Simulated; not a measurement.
## One elementary step

Start structure (C3H11Ga, singlet), relaxed at PBE0-D4/def2-TZVP:

Ga1  (-0.047, -0.050, -0.274)
C2  (-0.210, 1.899, -0.569)
C3  (-1.664, -1.127, 0.093)
C4  (1.702, -0.938, -0.521)
H5  (0.363, 0.737, 2.213)
H6  (0.426, 0.003, 2.346)
H7  (-1.034, 2.334, 0.001)
H8  (-0.416, 2.085, -1.628)
H9  (0.711, 2.432, -0.322)
H10  (-2.128, -1.416, -0.856)
H11  (-1.433, -2.047, 0.634)
H12  (-2.410, -0.564, 0.658)
H13  (1.834, -1.186, -1.580)
H14  (2.532, -0.289, -0.236)
H15  (1.774, -1.871, 0.041)
(Å)

The step: C₃H₉Ga ([CH3][Ga]([CH3])[CH3]) + H₂ → C₂H₇Ga ([CH3][GaH][CH3]) + CH₄; bonds formed: Ga1–H6, C2–H5; bonds broken: Ga1–C2, H5–H6. Program: an electronic-structure code. Basis: def2-TZVPP and def2-QZVPP. Cores are frozen in the correlated methods. Filled d shells of the heavier atoms are correlated. The def2 sets are not built for correlating such inner shells, so the correlated values are less sure here. Extrapolation: Hartree–Fock as exp(−7.88 √X), correlation as X^−2.97. Energies below are by CCSD(T) at an estimated basis limit (MP2 extrapolated from triple and quadruple zeta, plus CCSD(T) − MP2 in triple zeta).

Task: What are the electronic barrier and the energy of the step, from the start structure to the end structure? (To be estimated.)

Result: The calculation gives: Barrier 1.430 eV; step energy -0.371 eV (downhill); reverse barrier, their difference, 1.801 eV. Barrier and step energy count from the start structure, the reverse barrier from the end structure.

The saddle point: One imaginary mode of 1376i cm⁻¹.
```
  pair  start (Å)  saddle (Å)  end (Å)
Ga1–H6       2.66        1.78     1.58
 C2–H5       3.07        1.50     1.09
Ga1–C2       1.98        2.21     3.15
 H5–H6       0.75        1.06     2.64
```

Zero-point energy (harmonic, PBE0-D4): ZPE is 3.221 eV at the start and 3.300 eV at the saddle, so the barrier goes from 1.430 to 1.509 eV.

The T1 diagnostic stays at or below 0.012. The end structure is not quite a true minimum (one mode of 49i cm⁻¹).

Labels in which every atom is bracketed show which atoms are joined, not bond orders.

For scale, one of the runs: CCSD(T)/def2-TZVPP, 295 basis functions, launched by `dft run in.yaml --threads 8 --pin off --events-out ev --progress --plain --max-ram 19148MiB`. Hardware: 8 CPU threads of an Intel Xeon, shared host. Wall time 4.5 min; peak host memory 9.4 GiB.
